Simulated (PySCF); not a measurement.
The numbers below are computed, except where a source is named.
SiGe2H7O

SiGe2H7O is a small molecule (built as: Ge site whose three back bonds go to SiH3, GeH3, OH), neutral, doublet. The structure, one conformer, was relaxed in the gas phase by PBE0-D3(BJ)/def2-SVP. No frequency run checks that it is a minimum.

SMILES: [OH][Ge]([SiH3])[GeH3]

Coordinates in Å:
```
Ge1     0.266    0.649   -0.619
Si2     1.746   -1.225   -0.432
Ge3    -2.016    0.267    0.192
O4      1.023    1.905    0.425
H5      1.227   -2.299   -1.334
H6      3.116   -0.827   -0.875
H7      1.811   -1.753    0.967
H8     -2.828   -0.517   -0.855
H9     -2.692    1.636    0.415
H10    -2.050   -0.507    1.528
H11     0.429    2.644    0.598
```

EPR values by unrestricted B3LYP, IGLO-III on O Si, def2-TZVP-core on Ge, pcH-1 on H (-core: s and p functions uncontracted, three tight s functions added).

(1) Predict g and the largest hyperfine couplings. Where does the spin sit?

(2) How do the isotropic couplings move with BHandHLYP?

## Answers

(1) g = 1.9969, 2.0016, 2.0295. The spin sits on Ge1 (73 %, bonded to 1 Ge + 1 O + 1 Si) by Mulliken populations.
```tsv
atom	isotope	isotropic (MHz)	dipolar, principal values (MHz)
Ge1	73Ge	-175.8	-55.3, 27.5, 27.8
Si2	29Si	-65.9	-18.4, 7.9, 10.6
H10	1H	79.4	-2.0, -0.2, 2.2
H7	1H	61.4	-2.5, 0.0, 2.5
O4	17O	-12.5	-39.6, 19.2, 20.4
Ge3	73Ge	-33.7	-7.9, 3.3, 4.5
```

(2) Ge1 -175.8 to -193.2 MHz, Si2 -65.9 to -63.8 MHz, H10 79.4 to 77.5 MHz, H7 61.4 to 60.2 MHz.

Hyperfine couplings lack scalar relativity, which matters from Cu on.

Run times: of two timed runs behind this (inputs of 11 atoms), the shorter took 4 min of wall time and the longer 4.1 min, on one thread of Arm Neoverse V2. The hosts were shared, so the times are rough.
